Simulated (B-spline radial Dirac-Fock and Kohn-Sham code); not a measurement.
Two-hole binding energies of No⁺

System: nobelium as No⁺, [Rn] 5f14 7s1.

These are calculated numbers from a radial atomic solver; the model is Dirac-Fock ΔSCF + Breit + QED. U is the two-hole binding energy less the two single-hole energies, the effective repulsion of the holes after relaxation. Each two-hole energy is an average over J within one jj subconfiguration.

```
          holes  E(a) (eV)  E(b) (eV)  E(ab) (eV)  U (eV)
   1s⁻¹ 3p1/2⁻¹   149211.4     7250.0    156696.3   234.9
   1s⁻¹ 3d5/2⁻¹   149211.4     4756.3    154116.5   148.8
   2s⁻¹ 2p1/2⁻¹    29242.3    28267.6     57888.3   378.4
        2p3/2⁻²    21861.8    21861.8     44075.3   351.7
   2s⁻¹ 3p3/2⁻¹    29242.3     5723.2     35102.5   136.9
   2s⁻¹ 3d3/2⁻¹    29242.3     5041.9     34441.3   157.1
2p1/2⁻¹ 3d3/2⁻¹    28267.6     5041.9     33466.5   157.1
   2p3/2⁻¹ 3s⁻¹    21861.8     7695.4     29704.7   147.5
2p3/2⁻¹ 3p1/2⁻¹    21861.8     7250.0     29275.7   163.9
2p3/2⁻¹ 3d3/2⁻¹    21861.8     5041.9           ?       ?
2p3/2⁻¹ 3d5/2⁻¹    21861.8     4756.3     26761.1   143.0
        3p1/2⁻²     7250.0     7250.0     14623.1   123.1
        5p3/2⁻²      308.4      308.4       636.9    20.2
        5d3/2⁻²      178.5      178.5       376.1    19.2
```

Q: Give the missing two-hole energy and U.

A: E(ab) = 27061.6 eV and U = 157.9 eV.
